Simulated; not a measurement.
Reactions of `O[Si]F`.

Program: an electronic-structure code. Geometries: PBE0-D4/def2-TZVP. ΔE: electronic, gas phase. CCSD(T)/CBS is the MP2 limit (def2-TZVPP, def2-QZVPP) plus CCSD(T) − MP2 in def2-TZVPP, frozen cores. Small cases extrapolate CCSD(T) itself. DFT in def2-TZVPP. B3LYP here is the variant with VWN-RPA as its local correlation; programs differ in this. def2 core potentials past Kr. For Br, Sn outer-core shells are correlated without core-valence functions, which leaves a few kJ/mol of doubt a bond. Scalar relativity is left out up to krypton. One conformer a species, not always the lowest.

| reaction | CCSD(T)/CBS(def2) (kJ/mol) |
| --- | --- |
| `O[Si]F` + `F[Si](F)([SiH3])Br` → `O[Si]Br` + `F[Si](F)(F)[SiH3]` | ? |
| `O[Si]F` + `CC(C)(C)O` → `CC(C)(C)O[Si]O` + H–F | 39 |
| `O[Si]F` + CH₃SH → `CS[Si]O` + H–F | 78 |
| `O[Si]F` + `CC[SiH](F)[SiH3]` → `CC[Si]F` + `O[SiH](F)[SiH3]` | ? |
| `O[Si]F` + HBr → `F[Si]Br` + H₂O | 17 |
| `O[Si]F` + `[F][Al]([F])[O][SiH3]` → `O[Si]O[SiH3]` + `[F][Al]([F])[F]` | 5 |
| `O[Si]F` + H₂S → `F[Si]S` + H₂O | 56 |
| `O[Si]F` + `C[CH](C)[Sn][CH](C)C` → `CC(C)[Si]F` + `C[CH](C)[Sn][OH]` | 73 |

Fill in the missing values. (Best estimate.)

The calculation gave: `O[Si]F` + `F[Si](F)([SiH3])Br` → `O[Si]Br` + `F[Si](F)(F)[SiH3]`: -13.1 kJ/mol; `O[Si]F` + `CC[SiH](F)[SiH3]` → `CC[Si]F` + `O[SiH](F)[SiH3]`: +64.4 kJ/mol.

Largest T1 diagnostic: 0.015, for `F[Si]S`.

Extrapolated directly: `O[Si]F` + CH₃SH → `CS[Si]O` + H–F; `O[Si]F` + H₂S → `F[Si]S` + H₂O.

Wall times of runs on species here (2 to 21 atoms): PBE0-D4/def2-TZVPP single point (23 runs), 0.15 to 13 s each on 2 to 8 threads, plus one NVIDIA H100 GPU for 2 of the runs; PBE0-D4/def2-TZVP vibrational analysis (18 runs), 0.8 s to 5 min each on 2 to 8 threads. They ran on various AMD EPYC, Arm Neoverse and Intel Xeon processors (where recorded). Some hosts and some GPUs were shared with other jobs. The program was a development build.
